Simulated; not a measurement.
Problem. Name a neutral molecule of C, O, Zr and H with HOMO energy (ωB97M-V/def2-TZVPP) between -8.60 and -8.30 eV and LUMO energy (PBE/def2-TZVPP) between -1.30 and -1.00 eV (PBE0-D4/def2-TZVP geometry).

Solution. `C[C@@]12[C@H]3[C@H]4[C@H]5[C@@H]1[Zr]45321678([OH])([OH])[C@@H]2[C@H]1[C@H]6[C@@]7(C)[C@@H]28` (-8.40 eV, -1.20 eV). Other molecules can fit too; these were computed, each in one conformer that needn't be the lowest.

Wall-clock times of runs on this molecule (31 atoms): PBE0-D4/def2-TZVPP single point, 2.9 s; PBE0-D4/def2-TZVP relaxation, 39 s. They ran on one NVIDIA H100 GPU, with 11 threads (processor not recorded). The program was a development build.
